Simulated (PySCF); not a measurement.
Someone meant to run MP2/STO-3G (PySCF) on B₂F₄, triplet, geometry from GFN2-xTB (a higher spin typed on purpose: for a closed-shell molecule this is an excited state).

PySCF was given this input:
```python
from pyscf import gto, scf, mp

mol = gto.Mole()
mol.atom = '''
F 
B  1 1.340828
F  2 1.340828 1 118.780716
B  2 1.613098 1 120.609642 3 -180.000000
F  4 1.340828 2 120.609641 1 -0.000000
F  4 1.340828 4 118.780716 2 180.000000
'''
mol.basis = 'sto-3g'
mol.charge = 0
mol.spin = 2
mol.verbose = 3
mol.build()

mf = scf.UHF(mol)
mf.kernel()

pt = mp.MP2(mf)
pt.kernel()
print('E(MP2) = %.10f' % pt.e_tot)
```

Output, abridged:

```
site-packages/pyscf/lib/linalg_helper.py:1407: UserWarning: site-packages/pyscf/scf/addons.py:379: matrix a is not strictly positive definite
  warnings.warn('%s:%s: matrix a is not strictly positive definite' %
Traceback (most recent call last):
  File "site-packages/pyscf/lib/linalg_helper.py", line 1401, in cho_solve
  File "site-packages/scipy/linalg/_basic.py", line 300, in solve
  File "site-packages/scipy/linalg/_basic.py", line 84, in _format_emit_errors_warnings
numpy.linalg.LinAlgError: A singular matrix detected: slice(s) [0] are singular.

During handling of the above exception, another exception occurred:

Traceback (most recent call last):
  File "input.py", line 19, in <module>
  File "<string>", line 2, in kernel
  File "site-packages/pyscf/scf/hf.py", line 2099, in scf
  File "site-packages/pyscf/scf/hf.py", line 127, in kernel
  File "site-packages/pyscf/scf/uhf.py", line 931, in get_init_guess
  File "site-packages/pyscf/scf/hf.py", line 2047, in get_init_guess
  File "site-packages/pyscf/scf/uhf.py", line 944, in init_guess_by_minao
  File "site-packages/pyscf/scf/hf.py", line 483, in init_guess_by_minao
  File "site-packages/pyscf/scf/addons.py", line 379, in project_mo_nr2nr
  File "site-packages/pyscf/lib/linalg_helper.py", line 1409, in cho_solve
  File "site-packages/scipy/linalg/_basic.py", line 300, in solve
  File "site-packages/scipy/linalg/_basic.py", line 84, in _format_emit_errors_warnings
numpy.linalg.LinAlgError: A singular matrix detected: slice(s) [0] are singular.
```

Task: Find the mistake and give the fix.

Result: Row 6 names one atom for both the bond and the angle. The run stops with an error: `numpy.linalg.LinAlgError: A singular matrix detected: slice(s) [0] are singular.`. Mend: name two different atoms.
```diff
 F  4 1.340828 2 120.609641 1 -0.000000
-F  4 1.340828 4 118.780716 2 180.000000
+F  4 1.340828 5 118.780716 2 180.000000
 '''
```
The mended run converges to -441.08280 Eh.
